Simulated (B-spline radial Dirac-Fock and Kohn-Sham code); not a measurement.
In the model described below, an L3 (2p3/2) vacancy in fermium as Fm²⁺ in the configuration [Rn] 5f12, inside a Watson sphere of charge -2 and radius 2.2 Å (a model of the Madelung potential; inside it an electron's potential energy is raised by 13.1 eV), lives for 0.064 fs, which corresponds to a natural width of 10.3 eV. Out of 1000 such holes, about 511 decay by emitting a photon and the rest by ordinary Auger emission. The strongest X-ray line is Lα1 (L3-M5) at 16372.3 eV, with 66 % of the radiative rate. The strongest electron group is L3-M4M5 near 11501 eV, with 17 % of the non-radiative rate.

These are calculated numbers from a radial atomic solver; the model is independent-particle rates on relativistic LDA orbitals of the hole state (multipoles up to L = 3, Coulomb Auger matrix elements, transition energies from Dirac-Fock).
